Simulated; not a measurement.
All-electron atom: F4+ in [He] 2s2 2p1. All-electron calculation, Dirac Kohn-Sham, BP86, spin-unpolarised, spherical densities, point nucleus; open shells are shared between the two j in proportion to 2j + 1. Program: a radial shooting solver on a logarithmic mesh with Libxc functionals.

Radial electron density D(r) = 4 pi r^2 rho(r):

```
   r/bohr * D(r) (the largest magnitude, 9.79, reaches the edge; | marks zero)
  0.01229 |   *
  0.01353 |    *
  0.01501 |     *
  0.01652 |      *
  0.01833 |       *
  0.02018 |        *
  0.02221 |          *
  0.02465 |            *
  0.02713 |              *
  0.02986 |                *
  0.03314 |                   *
  0.03648 |                      *
  0.04047 |                         *
  0.04455 |                            *
  0.04904 |                                *
  0.05441 |                                   *
   0.0599 |                                       *
  0.06646 |                                           *
  0.07316 |                                              *
  0.08053 |                                                 *
  0.08936 |                                                   *
  0.09836 |                                                     *
   0.1083 |                                                      *
   0.1201 |                                                      *
   0.1322 |                                                     *
   0.1467 |                                                  *
   0.1615 |                                               *
   0.1778 |                                           *
   0.1973 |                                      *
   0.2172 |                                 *
    0.239 |                            *
   0.2652 |                       *
    0.292 |                   *
    0.324 |                *
   0.3566 |               *
   0.3925 |               *
   0.4356 |               *
   0.4794 |                 *
    0.532 |                   *
   0.5856 |                    *
   0.6446 |                     *
   0.7153 |                    *
   0.7873 |                   *
   0.8667 |                 *
   0.9616 |              *
    1.059 |           *
    1.175 |        *
    1.293 |     *
    1.423 |   *
    1.579 | *
    1.738 |*
    1.913 |*
    2.123 *
    2.337 *
    2.593 *
    2.854 *
```

D(r) has 2 maxima, at r = 0.113, 0.666 bohr, and minima at 0.383 bohr, inside which lie 2.15 electrons.

Cost: the calculation behind this took 0.06 s on one thread (processor not recorded).
